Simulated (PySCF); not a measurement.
## Rn (radon, neutral): UHF calculation

Configuration: [Rn], closed-shell 1S. All numbers are calculated (PySCF 2.14, scalar relativity through the core potential, in aug-cc-pVTZ-PP with one added diffuse shell each of d, f type with ECP60MDF (6s5p5d3f, 67 functions)).

```
Total energy             : -287.542782 hartree
One-electron energy      : -499.6278 hartree
Hartree (Coulomb) energy : 231.5928 hartree
Exchange energy          : -19.5078 hartree
⟨S²⟩                     : 0.0000
⟨L²⟩                     : 0.000
Sum of ⟨r⟩               : 36.49 bohr
Sum of ⟨r²⟩              : 69.96 bohr²
```

```json
{"shell": "5s", "electrons": "2", "mean orbital energy (hartree)": "-8.32628", "rms radius, mean of both spins (bohr)": "0.829"}
{"shell": "5p", "electrons": "6", "mean orbital energy (hartree)": "-5.53725", "rms radius, mean of both spins (bohr)": "0.933"}
{"shell": "5d", "electrons": "10", "mean orbital energy (hartree)": "-2.08755", "rms radius, mean of both spins (bohr)": "1.15"}
{"shell": "6s", "electrons": "2", "mean orbital energy (hartree)": "-1.07071", "rms radius, mean of both spins (bohr)": "2.04"}
{"shell": "6p", "electrons": "6", "mean orbital energy (hartree)": "-0.42747", "rms radius, mean of both spins (bohr)": "2.64"}
```

Energies and moments cover only the electrons outside the core potential. Spin-orbit coupling, which splits the p, d and f shells strongly at this Z, is absent.
